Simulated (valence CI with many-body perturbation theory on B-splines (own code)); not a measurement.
Results of a calculation; reference values are marked as such.
**Hyperfine factors and g values of Bh LIX**

Method: configuration interaction combined with many-body perturbation theory (CI+MBPT): three valence electrons over a frozen Dirac-Fock core [Kr] 4d10, a basis of 7 s, 7 p, 7 d, 7 f, 4 g, 2 h functions for each j, with the one-electron correlation potential Σ1 (screened to all orders), the two-electron term Σ2, the three-electron term Σ3, Breit, model QED; selected single and double excitations, second order for the rest, scaled by the run's own slope (own B-spline code, finite nucleus).

No measured spectrum was set against this ion. As an estimate, large intervals hold to a few tenths of a per cent, small ones and those within an open d or f shell to about a per cent. The list stops below the first excitations out of the core. The start configuration was taken from a lighter ion of the sequence.

A/g_I is the dipole constant over the nuclear g factor μ/I (μ in nuclear magnetons, uniformly magnetised nucleus), B/Q the quadrupole constant per barn. Both hold the static response of the core; the bare values leave it out. Large factors of s and p1/2 electrons are usually good to 5 to 10 %; those of open d and f shells near neutrality can be off by tens of per cent, and small factors of p3/2, d and f electrons come from cancelling terms and can be off by a factor of two or in sign, in half-filled shells by more. B is blank for J = 1/2, where it vanishes, and for nearly pure S terms. Energies count from the lowest level.

Levels are named by their leading jj configuration (3d3/2^4 stands for four electrons in 3d with j = 3/2), which in mixed levels can hold well under half, so a name can repeat and another be missing. Letters in brackets count levels of one name in rising energy.

```csv
Level,E (eV),g,A/g_I (MHz),A/g_I bare,B/Q (MHz/b),B/Q bare
(4f5/2^3) J=9/2,0.00,0.818,24600,24200,2170,1990
(4f5/2^3) J=3/2,9.43,0.810,24800,24400,-1140,-1030
(4f5/2^3) J=5/2,15.63,0.811,24700,24300,1420,1310
(4f5/2^2 4f7/2) J=11/2 [a],32.54,0.975,18300,18700,8170,7230
(4f5/2^2 4f7/2) J=9/2 [a],37.28,0.986,18400,18900,-7740,-7050
(4f5/2^2 4f7/2) J=13/2,40.84,0.990,18100,18700,28900,25900
(4f5/2^2 4f7/2) J=5/2 [a],41.02,0.998,17100,17500,-16400,-14900
(4f5/2^2 4f7/2) J=3/2 [a],41.39,1.239,8410,10100,-9810,-9070
(4f5/2^2 4f7/2) J=7/2 [a],41.45,0.981,18500,18900,-18900,-17100
(4f5/2^2 4f7/2) J=15/2,45.11,1.005,17800,18500,49000,44000
(4f5/2^2 4f7/2) J=7/2 [b],45.93,1.062,14500,15200,8030,7020
(4f5/2^2 4f7/2) J=5/2 [b],48.45,1.075,14800,15700,18800,17200
(4f5/2^2 4f7/2) J=1/2,48.50,0.216,52700,50300,,
(4f5/2^2 4f7/2) J=3/2 [b],48.61,1.033,16900,17700,6250,5790
(4f5/2^2 4f7/2) J=11/2 [b],48.86,1.028,16400,17100,19000,16700
(4f5/2^2 4f7/2) J=9/2 [b],52.67,1.051,15500,16200,21700,19400
(4f5/2^2 4f7/2) J=7/2 [c],67.19,1.191,10500,12000,45100,40600
(4f5/2 4f7/2^2) J=13/2 [a],68.71,1.054,14700,15400,17600,15700
(4f5/2 4f7/2^2) J=9/2 [a],73.72,1.066,15000,15900,-12200,-10900
(4f5/2 4f7/2^2) J=15/2,74.95,1.071,14500,15300,34000,30400
(4f5/2 4f7/2^2) J=11/2 [a],75.15,1.095,13100,13900,2720,2120
(4f5/2 4f7/2^2) J=7/2 [a],75.46,1.070,14200,14900,-18100,-16300
(4f5/2 4f7/2^2) J=3/2 [a],76.81,1.290,4400,5970,-3340,-2880
(4f5/2 4f7/2^2) J=5/2 [a],79.68,1.164,10600,11800,-20100,-18100
(4f5/2 4f7/2^2) J=9/2 [b],79.81,1.107,12200,13000,12000,10700
(4f5/2 4f7/2^2) J=1/2,82.08,0.427,41600,39700,,
(4f5/2 4f7/2^2) J=11/2 [b],82.22,1.075,14800,15700,6090,5430
(4f5/2 4f7/2^2) J=13/2 [b],82.78,1.045,15700,16400,24100,21900
(4f5/2 4f7/2^2) J=17/2,83.85,1.049,15300,16000,63800,57400
(4f5/2 4f7/2^2) J=3/2 [b],84.83,0.996,17700,18100,16300,14500
(4f5/2 4f7/2^2) J=5/2 [b],86.45,0.966,19700,20200,-1470,-1130
(4f5/2 4f7/2^2) J=7/2 [b],88.68,1.195,7170,8140,42700,38400
(4f5/2 4f7/2^2) J=9/2 [c],92.11,1.058,15700,16600,11200,10300
(4f5/2 4f7/2^2) J=7/2 [c],95.53,1.038,17000,17900,12600,11400
(4f5/2 4f7/2^2) J=5/2 [c],106.48,0.967,20500,21100,39900,35800
(4f7/2^3) J=15/2,107.21,1.103,12300,13000,27400,24500
(4f7/2^3) J=9/2,111.63,1.120,12000,12900,-13100,-11600
(4f7/2^3) J=11/2,114.90,1.121,11900,12900,4880,4390
(4f7/2^3) J=3/2,115.53,1.107,12100,12900,-19500,-17400
(4f7/2^3) J=5/2,126.21,1.037,14200,14600,34400,30800
```

The run behind this took 55 s of wall time on one thread of Intel Xeon at 2.3 GHz. The host was shared with other jobs, which can slow a run.
